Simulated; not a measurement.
iridium atom (Ir), quartet (core potentials on Ir).

The program was given this input:
Input:
```yaml
crystal:
  periodic: [false, false, false]
  atoms:
    - {symbol: Ir, position_ang: [0.00000000, 0.00000000, 0.00000000]}
basis:
  gaussian:
    orbitals: def2-SVP
hamiltonian:
  xc: cam_b3lyp
magnetization: {spin_polarized: true, initial_magnetization: 3}
```

What number of basis functions does the program with CAM-B3LYP/def2-SVP give?

32

Predict the <S^2> from CAM-B3LYP/def2-SVP.

3.755

Predict the total energy from CAM-B3LYP/def2-SVP.

-104.1793 Eh
